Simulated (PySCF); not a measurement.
# Radial density of Po⁺ (polonium, charge +1)

M06-L, [Xe] 4f14 5d10 6s1 6p3 6d1, high-spin 6D determinant (an excited configuration). Computed with PySCF 2.14 in aug-cc-pwCVTZ-PP with ECP60MDF, with scalar relativity through the core potential. This is the valence pseudo-density: the core potential removes the inner electrons and smooths the orbitals near the nucleus.

```
r (bohr)  4πr²ρ (e/bohr)  4πr²(ρα − ρβ)
 0.00563       2.345e-05         0.0000
 0.00948       5.991e-05         0.0000
  0.0159       0.0001311         0.0000
  0.0268       0.0002204         0.0000
  0.0451       0.0003035         0.0000
  0.0758       0.0003934         0.0000
   0.128        0.001696         0.0001
   0.215         0.02213         0.0011
   0.361          0.6550         0.0365
   0.607           12.45         0.4994
    1.02           20.57        -0.0131
    1.72           5.337         1.9286
    2.89           1.646         1.5759
    4.86          0.2693         0.2693
    8.17         0.01476         0.0148
```

Energies and moments cover only the electrons outside the core potential. Spin-orbit coupling is strong in this species (close to jj coupling), so the high-spin LS determinant is a model state, not a physical level. The outer electron is Rydberg-like, and this basis confines it to a smaller radius and binds it less than a complete one would.

(1) Where is the radial spin density 4πr²(ρα − ρβ) most negative, and why is it negative at all?

Answers

(1) Around r = 1.02 bohr, down to -0.0131 e/bohr: exchange with the open shell polarises the paired shells in an unrestricted calculation.
